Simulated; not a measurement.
Vertical singlet–triplet gap (eV) of eight silicon and germanium compounds: PBE beside PBE0, computed with an electronic-structure code for isolated molecules in the bases named; differences from unrounded values. The eight are the first of their class met in an unordered collection, after screening for sound electronic states; none was chosen by its value. Functionals give these values as differences of separate SCF runs (ΔSCF), EOM-CCSD as a root; each molecule has one DFT geometry for both levels.

```tsv
molecule	basis	PBE0	PBE	difference
CH₂FNOSi, SMILES [SiH2](F)OC#N	def2-SVPD	6.75	6.65	-0.10
CH₄ClFOSi, SMILES CO[SiH](F)Cl	def2-SVPD	7.86	7.22	-0.64
Si(Cl)2(Me)(NH2) (CH5Cl2NSi), SMILES Cl[Si](Cl)(N)C	def2-SVPD	6.55	6.20	-0.36
Ge(H)2(F)(Et) (C₂H₇FGe), SMILES C[CH2][GeH2][F]	def2-SVPD	6.94	6.48	-0.47
GeHClBr2, SMILES [Cl][GeH]([Br])[Br]	def2-SVPD	4.96	4.44	-0.52
C₂H₅NOSi, SMILES C[SiH2]N=C=O	def2-SVPD	6.64	6.35	-0.28
C₃H₇NSi, SMILES [SiH3]C=C=CN	def2-SVPD	3.60	3.47	-0.13
Cl₂H₄OSi₂, SMILES [SiH3]O[SiH](Cl)Cl	def2-SVPD	7.21	6.55	-0.66
```

PBE lies below PBE0 in 8 and above it in 0 of the eight; the mean signed difference is -0.40 and the largest -0.66 eV.
